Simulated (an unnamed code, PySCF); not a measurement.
2-silylethylsilane (C2H10Si2), SMILES [SiH3]CC[SiH3]. Atoms are numbered in the order given.

```xyz
14

Si     0.0364     2.3128    -0.0004
C     -0.5703     0.5190     0.0013
C      0.5703    -0.5190     0.0013
Si    -0.0364    -2.3128    -0.0004
H      0.8713     2.5689    -1.2125
H     -1.1128     3.2669     0.0012
H      0.8755     2.5700     1.2087
H     -1.2231     0.3775    -0.8786
H     -1.2221     0.3785     0.8820
H      1.2221    -0.3785     0.8820
H      1.2231    -0.3775    -0.8786
H     -0.8713    -2.5689    -1.2125
H      1.1128    -3.2669     0.0012
H     -0.8755    -2.5700     1.2087
```

Geometry: B3LYP-D3(BJ)/def2-SVP. One conformer was computed; it need not be the lowest.

Two levels are set side by side: PBE-D3(BJ)/def2-SVP (unnamed code) and B3LYP-D3(BJ)/def2-SVP (unnamed code). Each level has its own optimised geometry; the coordinates shown are those of the second. Frequencies come from the Hessian of PySCF at each geometry. Differences are taken from unrounded values.

```csv
quantity,B3LYP-D3(BJ),PBE-D3(BJ),PBE-D3(BJ) minus B3LYP-D3(BJ)
mean bond length (Å),1.439,1.449,0.009
bond Si1–C2 (Å),1.894,1.901,0.007
bond C2–C3 (Å),1.542,1.542,0.000
bond C3–Si4 (Å),1.894,1.901,0.007
bond Si1–H5 (Å),1.494,1.507,0.013
bond Si1–H6 (Å),1.494,1.506,0.013
bond Si1–H7 (Å),1.494,1.507,0.013
bond C2–H8 (Å),1.105,1.112,0.008
bond C2–H9 (Å),1.105,1.112,0.008
bond C3–H10 (Å),1.105,1.112,0.008
bond C3–H11 (Å),1.105,1.112,0.008
bond Si4–H12 (Å),1.494,1.507,0.013
bond Si4–H13 (Å),1.494,1.506,0.013
bond Si4–H14 (Å),1.494,1.507,0.013
highest harmonic wavenumber (cm⁻¹),3079,3027,-51
mean harmonic wavenumber (cm⁻¹),1276,1239,-37
zero-point energy (kcal/mol),65.66,63.78,-1.89
```

GGA bonds tend to be longer and softer than those of functionals with exact exchange. Differences between two approximate levels are no errors against the true value.
